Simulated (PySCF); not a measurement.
Members of one series of related molecules.

All values: PBE0/pcSseg-1 (PySCF) at GFN2-xTB geometries, gas phase, one conformer each.

Problem. Rank by dipole moment, lowest first.
A. `[CH3:1][CH:2]([CH3:3])[CH2:4][C@H:5]([F:6])[CH2:7][F:8]` with C1–C2–C4–C5 -72°, C2–C4–C5–F6 -66°, C4–C5–C7–F8 -70°
B. `[CH2:1]=[C:2]([F:3])[CH2:4][CH:5]([CH3:6])[CH3:7]` with C1–C2–C4–C5 111°, C2–C4–C5–C6 -64°
C. `[CH3:1][CH:2]([CH3:3])[CH2:4]/[C:5]([F:6])=[CH:7]/[F:8]` with C1–C2–C4–C5 -174°, C2–C4–C5–F6 68°

Solution. A (0.62 D), B (1.53 D), C (2.78 D).

Problem. Rank by HOMO–LUMO gap, lowest first.
A. `C=C(F)CC(C)C`
B. `CC(C)C[C@H](F)CF`
C. `CC(C)=C/C(F)=C/F`

Solution. C (5.62 eV), A (7.84 eV), B (10.33 eV).

Problem. Rank by HOMO energy, lowest first.
A. `CC(C)C/C(F)=C/F`
B. `C=C(F)CC(C)C`
C. `CC(C)C[C@H](F)CF`
D. `CC(C)=C/C(F)=C/F`

Solution. C (-8.86 eV), B (-7.31 eV), A (-7.15 eV), D (-6.32 eV).

All values together:

| SMILES | change | formula | μ (D) | HOMO (eV) | LUMO (eV) | lowest IAO charge (e) | highest IAO charge (e) | lowest Hirshfeld charge (e) | highest Hirshfeld charge (e) |
| --- | --- | --- | --- | --- | --- | --- | --- | --- | --- |
| CC(C)C/C(F)=C/F | parent | C6H10F2 | 2.78 | -7.15 | 0.61 | -0.422 (C) | +0.245 (C) | -0.123 (C) | +0.073 (C) |
| CC(C)C[C@H](F)CF | H2 added to a C-C multiple bond | C6H12F2 | 0.62 | -8.86 | 1.46 | -0.418 (C) | +0.174 (C) | -0.118 (C) | +0.059 (C) |
| C=C(F)CC(C)C | terminal F group replaced by H | C6H11F | 1.53 | -7.31 | 0.52 | -0.421 (C) | +0.306 (C) | -0.138 (C) | +0.101 (C) |
| CC(C)=C/C(F)=C/F | C-C bond made double | C6H8F2 | 2.84 | -6.32 | -0.70 | -0.434 (C) | +0.241 (C) | -0.124 (C) | +0.061 (C/H) |

Conformers: `[CH3:1][CH:2]([CH3:3])[CH2:4]/[C:5]([F:6])=[CH:7]/[F:8]` with C1–C2–C4–C5 -174°, C2–C4–C5–F6 68°; `[CH3:1][CH:2]([CH3:3])[CH2:4][C@H:5]([F:6])[CH2:7][F:8]` with C1–C2–C4–C5 -72°, C2–C4–C5–F6 -66°, C4–C5–C7–F8 -70°; `[CH2:1]=[C:2]([F:3])[CH2:4][CH:5]([CH3:6])[CH3:7]` with C1–C2–C4–C5 111°, C2–C4–C5–C6 -64°; `[CH3:1][C:2]([CH3:3])=[CH:4]/[C:5]([F:6])=[CH:7]/[F:8]` with C2–C4–C5–F6 3°.

Problem. Give the shifts from the parent, `CC(C)C/C(F)=C/F`.

Solution. 
```
          SMILES  change in μ (D)  change in HOMO (eV)  change in LUMO (eV)
CC(C)C[C@H](F)CF            -2.16                -1.71                +0.85
    C=C(F)CC(C)C            -1.25                -0.16                -0.09
CC(C)=C/C(F)=C/F            +0.06                +0.83                -1.31
```

Cost: 4 timed runs behind this (PBE0/pcSseg-1 NMR shielding; inputs of 16 to 20 atoms) needed 44 to 59 s of wall time each, on one thread of Arm Neoverse N1. The hosts were shared with other jobs.
